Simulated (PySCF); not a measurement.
A species of formula C8H9N has this rotational fingerprint, computed with PBE0/def2-SVPD in PySCF (dipole) on a GFN2-xTB geometry, gas phase:

| Item | Value |
| --- | --- |
| Rotational constants | A = 4388, B = 1181, C = 1003 MHz |
| Dipole components | \|μa\| = 0.82 D, \|μb\| = 1.36 D, \|μc\| = 0.00 D |
| Inertial defect | -39.29 u·Å² |
| κ | -0.89 |

Question: Which structure is it? (One computed conformer of each.)
A. `Nc1cccc2c1CC2`
B. `[CH2:1]=[N:2][c:3]1[cH:4][cH:5][cH:6][c:7]([CH3:8])[cH:9]1` with C1–N2–C3–C4 -47°
C. `[cH:1]1[cH:2][cH:3][c:4]([CH:5]2[CH2:6][CH2:7]2)[n:8][cH:9]1` with C3–C4–C5–C6 146°
D. `[CH3:1][NH:2][c:3]1[cH:4][cH:5][cH:6][c:7]2[c:8]1[CH2:9]2` with C1–N2–C3–C4 163°
E. `[CH2:1]=[C:2]1[CH2:3][C@@H:4]1[n:5]1[cH:6][cH:7][cH:8][cH:9]1` with C3–C4–N5–C6 -126°
F. `[H]/[N:1]=[CH:2]\[C:3]1=[CH:4][CH:5]=[CH:6][CH:7]=[CH:8][CH2:9]1` with N1–C2–C3–C4 -167°, C3–C4–C5–C6 -33°, C5–C6–C7–C8 34°, C7–C8–C9–C3 -72°, C2–C3–C9–C8 -107°

Answer: C. It is c1ccc(C2CC2)nc1, an asymmetric top, point group Cs. The candidates at the same level (rigid rotor, commonest isotopes):

```tsv
SMILES	A (MHz)	B (MHz)	C (MHz)	μa (D)	μb (D)	μc (D)	Δ (u·Å²)	point group	rotor
Nc1cccc2c1CC2	2456	1912	1091	0.45	1.41	0.83	-6.72	near Cs	asymmetric top
C=C1C[C@@H]1n1cccc1	4035	1176	974.0	1.96	0.61	0.27	-36.24	C1	asymmetric top
CNc1cccc2c1C2	2988	1490	1011	1.70	0.32	0.58	-8.42	C1	asymmetric top
C=Nc1cccc(C)c1	3486	1199	912.2	0.07	0.65	0.99	-12.35	C1	asymmetric top
c1ccc(C2CC2)nc1	4388	1181	1003	0.82	1.36	0.00	-39.29	Cs	asymmetric top
[H]/N=C\C1=CC=CC=CC1	3344	1325	1036	2.78	0.07	0.47	-44.59	C1	asymmetric top
```

`CNc1cccc2c1C2` has A 32 % too low; `C=Nc1cccc(C)c1` has A 21 % too low; `[H]/N=C\C1=CC=CC=CC1` has A 24 % too low; `C=C1C[C@@H]1n1cccc1` has A 8 % too low; `Nc1cccc2c1CC2` has B 62 % too high. In the right answer the mirror of this Cs structure is the ab plane, so μc vanishes by symmetry (the 0.01 D computed is a residue). No structure here is proved a minimum.

Cost: 6 timed runs behind this (TDDFT PBE0/def2-SVPD; inputs of 18 atoms) took 35 to 94 s of wall time each (median 75 s), on one thread of various Arm Neoverse and Intel Xeon processors (where recorded). Some hosts were shared, so the times are rough.
